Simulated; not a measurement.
A nudged elastic band was laid between two geometries of Cl₃FGaH (6 atoms, charge 0, multiplicity 1).

Computed with RKS B3LYP-D4/def2-SVP.

* movable images: 9
* climbing image: yes
* spring: 5.0 eV/Å²
* optimiser: quadratic models (default)
* start path: through a guess of the saddle point
* force threshold: 0.03 eV/Å
* iteration limit: 38
* end points: relaxed

First end point:

```xyz
6
Properties=species:S:1:pos:R:3
Ga 0.010 -0.003 0.073
Cl 0.009 0.372 2.231
Cl 1.870 0.178 -0.970
Cl -1.864 0.101 -0.956
F 0.059 -2.091 0.725
H 0.062 -1.869 1.647
```

Last end point:

```xyz
6
Properties=species:S:1:pos:R:3
Ga 0.019 -0.475 -0.275
Cl 0.021 0.005 2.352
Cl 1.879 0.329 -0.950
Cl -1.878 0.249 -0.935
F 0.058 -2.128 0.381
H 0.048 -1.292 2.177
```

(1) Which bonds break or form, and what moves?

(2) Give the energies along the band, and the barrier.

(3) What is the geometry of the highest image?

(4) What are the harmonic wavenumbers there?

Results:

(1) Bonds broken: F5–H6. Bonds formed: Cl2–H6.

(2) The run converged. The highest image is number 6 of 0 to 10, 10.1 kcal/mol above the first end and 1.8 kcal/mol above the last; the last end lies 8.3 kcal/mol above the first. A vibrational analysis at the climbing image gives one clearly imaginary mode, 402i cm⁻¹: a first-order saddle point. The orbitals stay closed-shell, which can raise the energy where a bond breaks towards radicals; this wasn't checked here.

```csv
image,path coordinate (Å),energy (kcal/mol),F5–H6 (Å),Cl2–H6 (Å)
0,0.00,0.0,0.95,2.32
1,0.14,0.2,0.96,2.14
2,0.28,1.0,0.97,1.98
3,0.41,3.0,1.00,1.83
4,0.55,6.0,1.07,1.69
5,0.69,9.0,1.19,1.56
6,0.83,10.1,1.34,1.45
7,0.96,9.6,1.50,1.38
8,1.10,8.8,1.65,1.34
9,1.24,8.4,1.82,1.32
10,1.37,8.3,1.98,1.31
```

(3) 
```xyz
6
Properties=species:S:1:pos:R:3
Ga 0.017 -0.334 -0.121
Cl 0.024 0.007 2.310
Cl 1.894 0.240 -0.956
Cl -1.887 0.164 -0.941
F 0.052 -2.040 0.655
H 0.047 -1.349 1.802
```

(4) 402i, 88, 116, 143, 149, 266, 395, 473, 527, 785, 799, 1579 cm⁻¹.

Time of the run: 3.8 min on 2 threads of Arm Neoverse V1, with other jobs on the host, peak memory 0.27 GiB.
